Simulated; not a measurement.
C3H7BO can be A, `BC(C)C=O`, or B, `BCC(C)=O`.

Program: an electronic-structure code. Geometries: PBE0-D4/def2-TZVP. ΔE: electronic, gas phase. CCSD(T)/CBS adds triple-zeta CCSD(T) − MP2 to the extrapolated MP2 energy (def2 sets, frozen cores). DFT in def2-TZVPP. B3LYP here is the variant with VWN-RPA as its local correlation; programs differ in this. One conformer a species, not always the lowest.

A:

Z-matrix (Å, degrees):
```
C
C 1 1.536
B 1 1.945 2 51.6
H 1 1.132 2 112.0 3 2.2
H 1 1.086 2 112.4 3 -115.1
H 1 1.089 2 109.8 3 116.8
C 2 1.478 1 114.3 3 -114.4
H 2 1.087 1 114.3 3 113.0
H 3 1.194 1 109.3 2 -112.1
H 3 1.193 1 109.2 2 112.4
O 7 1.204 2 125.2 1 14.5
H 7 1.110 2 114.4 1 -166.9
```

B:

Z-matrix (Å, degrees):
```
C
C 1 1.504
B 1 1.557 2 115.3
H 1 1.107 2 109.6 3 112.7
H 1 1.092 2 110.4 3 -129.5
O 2 1.206 1 120.9 3 105.1
C 2 1.505 1 117.0 3 -74.4
H 3 1.195 1 119.8 2 -157.3
H 3 1.197 1 121.1 2 26.1
H 7 1.088 2 110.1 1 168.5
H 7 1.095 2 109.0 1 -71.9
H 7 1.092 2 111.2 1 46.0
```

(1) Which isomer does CCSD(T)/CBS put lower? Give the gap. (Estimate.)

(2) Give E(B) − E(A) in kJ/mol with B3LYP-D4, MP2/def2-TZVPP, ωB97M-V, r2SCAN-D4, CCSD(T)/def2-TZVPP, HF/def2-TZVPP, BLYP-D4. (Estimate.)

(3) Does the order hold for the free energy at 298.15 K (harmonic terms from PBE0-D4)? (Best estimate.)

Largest T1 diagnostic: 0.014.

Answers

(1) The program gave: B, by 34.7 kJ/mol.

(2) The calculation gave: B3LYP-D4 -40.1, MP2/def2-TZVPP -27.2, ωB97M-V -32.5, r2SCAN-D4 -30.6, CCSD(T)/def2-TZVPP -33.3, HF/def2-TZVPP -68.5, BLYP-D4 -37.9. None reverses the order clearly.

(3) Computed: Yes: G(B) − G(A) = -43.0 kJ/mol, for one conformer each.

Leaving LDA and LC-ωPBE aside and taking each functional with its dispersion term where it has one, the values, not all of them listed here, spread over 23.7 kJ/mol, from BHLYP-D4 to PBE-D4. LDA lies +14.7 kJ/mol from PBE without D4. At CCSD(T), def2-SVP lies +4.9 kJ/mol from the extrapolated value and def2-TZVPP +1.4 kJ/mol.

Wall-clock times of runs on species here (12 atoms): BLYP-D4/def2-TZVPP single point (2 runs), 2.1 to 2.4 s each; PBE-D4/def2-TZVPP single point (2 runs), 2.5 s each; B3LYP-D4/def2-TZVPP single point (2 runs), 4.1 to 4.2 s each; CCSD(T)/def2-SVP single point (2 runs), 5 to 5.5 s each; PBE0-D4/def2-TZVP relaxation (2 runs), 34 to 37 s each; CCSD(T)/def2-TZVPP single point (2 runs), 2.5 to 2.6 min each. They ran on 4 threads of Arm Neoverse V1 (where recorded). Some hosts were shared, and the program was a development build.
